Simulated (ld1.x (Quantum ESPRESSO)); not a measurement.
# Pseudopotential generation for Fe: PAW, PBE, scalar-relativistic.

Fe (Z = 26), PAW, made with ld1.x (Quantum ESPRESSO) 7.5 (PBE, scalar-relativistic). Core [Ne], reference 3s2 3p6 3d7 4s1 4p0. Waves: 3s (bound): rcut 1.25, rcutus 1.35 bohr; 4s (bound): rcut 1.25, rcutus 1.35 bohr; 3p (bound): rcut 1.25, rcutus 1.55 bohr; 4p (bound, empty): rcut 1.25, rcutus 1.55 bohr; 3d (bound): rcut 1.65, rcutus 1.75 bohr; 3d channel at 0.55 Ry: rcut 1.65, rcutus 1.75 bohr. Local part: all-electron potential smoothed inside 1.05 bohr (lloc = -1). Core correction: a·sin(br)/r model core, default radius (ld1.x builds one for every PAW set, though the input has nlcc=.false.). Augmentation charge: BESSEL, radius 1.10 bohr.

(1) Is the overlap operator S = 1 + Σ q|β⟩⟨β| positive definite (Bessel basis up to 400 Ry)?

Answers

(1) No: its lowest eigenvalue is -1.790, in the p channel, so the generalised eigenproblem breaks down once the basis is large enough.

Test run stopped at test 1 of 7 (negative rho).

The ghost test of this file was not conclusive. Its overlap operator is not positive definite in a basis up to 400 Ry (lowest eigenvalue p -1.79), so the file is unfit for use: the generalised eigenproblem breaks down once the basis is large enough, and its test numbers describe a broken file.

The calculation behind this needed 2.3 s (wall time) on one thread (processor not recorded).
